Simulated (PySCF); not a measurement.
Computed vibrations of [Ce(CO3)]2+

[Ce(CO3)]2+ (singlet). PySCF 2.14.0, RKS PBE0, Ce def2-SVP with ECP28, O def2-SVP, C def2-SVP; non-relativistic Hamiltonian with scalar-relativistic core potentials where named; density fitting; no spin-orbit coupling. Central differences of gradients.

```xyz
5

Ce    0.0336    0.0000   -0.7539
O     1.7088    0.0000   -0.7642
O    -0.5665    0.0000    1.5126
C    -0.7286    0.0000    2.7013
O    -0.8892    0.0000    3.8190
```

Run from Python with OMP_NUM_THREADS=4. Where DIIS fails, smearing, a level shift and second-order steps follow.
It took 4.3 min on 4 threads of Intel(R) Xeon(R) Processor @ 2.50GHz (Skylake/Cascade Lake), with other jobs on the host.

Problem. What are the harmonic wavenumbers and infrared intensities?

Solution. Modes are labelled in Cs; negative numbers are unstable modes, those under 60 cm⁻¹ near the noise; a finer grid moves soft modes by up to 10 cm⁻¹.
```
cm⁻¹  km/mol  symmetry
  61    12.4        a'
 120     4.5       a''
 131     6.5        a'
 252    57.4        a'
 634    48.8        a'
 641    52.6       a''
1045   132.5        a'
1379   242.0        a'
2535   955.4        a'
```

Problem. Is this a minimum?

Solution. Yes. Ideal gas at 298.15 K and 1 bar: S = 344.9 J/(mol K), Cp = 74.8 J/(mol K), H − H(0 K) = 17.8 kJ/mol (rigid rotor, harmonic modes, spin degeneracy alone).

On relaxing from the template, bonds within or between ligands changed, so the formula names the start rather than the bonding at the end.
